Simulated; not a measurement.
Reaction (redistribution): dichlorosilane + `[CH3][Al]([I])[I]` → `Cl[SiH2]I` + `[CH3][Al]([Cl])[I]`

Isolated molecules relaxed with PBE0-D4/def2-TZVP; ΔE leaves out vibrations. CBS: MP2 limit from def2 TZ/QZ plus the TZ coupled-cluster correction, frozen cores. Functionals use def2-TZVPP. def2 core potentials past Kr. For I outer-core shells are correlated without core-valence functions, which leaves a few kJ/mol of doubt a bond.

```csv
level,ΔE (kJ/mol)
r2SCANh-D4,4.9
CCSD(T)/def2-TZVPP,7.3
```

Q: What does CCSD(T)/CBS give? (Estimate.)

A: Computed: +6.0 kJ/mol. The listed levels differ from it by -1.1, 1.3 kJ/mol.

Largest T1 diagnostic among the species: 0.008.

From BLYP to BHLYP (50 % exact exchange), in def2-TZVPP and without D4, ΔE moves by +3.5 kJ/mol. Leaving LDA and LC-ωPBE aside and taking each functional with its dispersion term where it has one, the values, not all of them listed here, spread over 5.3 kJ/mol, from BLYP-D4 to PBE-QIDH.

CCSD(T)/CBS has its own doubt, a few kJ/mol and more with outer-core shells, so smaller differences from it don't rank the levels.

Wall times of runs on species here (5 to 7 atoms): BLYP-D4/def2-TZVPP single point (4 runs), 1 to 2.3 s each; PBE0-D4/def2-TZVP vibrational analysis (4 runs), 22 s to 2.1 min each. They ran on 2 to 4 threads (processor not recorded). The program was a development build.
